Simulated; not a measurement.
`C[SiH](O)O[SiH3]` → `CO[SiH](O)[SiH3]`  (isomerisation)

Computed with an electronic-structure code on PBE0-D4/def2-TZVP structures; ΔE is electronic, products minus reactants. CCSD(T)/CBS adds triple-zeta CCSD(T) − MP2 to the extrapolated MP2 energy (def2 sets, frozen cores). Functionals use def2-TZVPP. Each species was taken in one conformer, which may not be the lowest.

`C[SiH](O)O[SiH3]`:

Cartesian coordinates in Å:
```
C 0.294 1.463 -1.554
Si 0.146 -0.220 -0.792
O -1.199 -1.018 -1.298
O 0.135 -0.014 0.832
Si 0.110 -0.816 2.257
H -0.543 2.102 -1.262
H 0.311 1.397 -2.645
H 1.215 1.952 -1.227
H 1.262 -1.121 -1.162
H -2.042 -0.566 -1.244
H -1.289 -1.139 2.638
H 0.709 0.058 3.296
H 0.891 -2.078 2.163
```

`CO[SiH](O)[SiH3]`:

```xyz
13

C    -0.321    1.770   -1.476
O    -0.389    0.486   -0.895
Si    0.217    0.123    0.586
O     1.859    0.247    0.660
Si   -0.527   -2.059    1.005
H    -0.995    1.795   -2.333
H    -0.628    2.547   -0.767
H     0.694    1.994   -1.819
H    -0.242    1.135    1.573
H     2.375   -0.397    0.172
H     0.120   -3.006    0.054
H    -2.002   -2.163    0.853
H    -0.159   -2.473    2.387
```

```tsv
level	ΔE (kJ/mol)
B2PLYP	218.8
BLYP	200.3
r2SCANh	215.4
MP2/def2-SVP	210.3
```

(1) What does CCSD(T)/CBS give? (An estimate is asked.)

Largest T1 diagnostic among the species: 0.012.

## Answers

(1) The program gave: +220.3 kJ/mol. The listed levels differ from it by -1.5, -20.0, -4.9, -10.0 kJ/mol.

From BLYP to BHLYP (50 % exact exchange), in def2-TZVPP and without D4, ΔE moves by +23.3 kJ/mol. At CCSD(T), def2-SVP lies −24.7 kJ/mol from the extrapolated value and def2-TZVPP −3.3 kJ/mol. Leaving LDA and LC-ωPBE aside and taking each functional with its dispersion term where it has one, the values, not all of them listed here, spread over 36.1 kJ/mol, from revPBE-D4 to BHLYP-D4. LDA lies +4.1 kJ/mol from PBE without D4.

CCSD(T)/CBS has its own doubt, a few kJ/mol and more with outer-core shells, so smaller differences from it don't rank the levels.

Wall-clock times of runs on species here (13 atoms): revPBE-D4/def2-TZVPP single point (2 runs), 2.5 to 2.8 s each; LC-wPBE/def2-TZVPP single point, 3.5 s; PBE0-D4/def2-TZVPP single point (2 runs), 4.1 to 4.8 s each; CCSD(T)/def2-SVP single point (2 runs), 8 to 9.5 s each; PBE0-D4/def2-TZVP relaxation (2 runs), 49 to 70 s each; CCSD(T)/def2-TZVPP single point (2 runs), 4.8 to 5.9 min each. They ran on 4 threads of Arm Neoverse V1 (where recorded). Some hosts were shared, so the times are rough. The program was a development build.
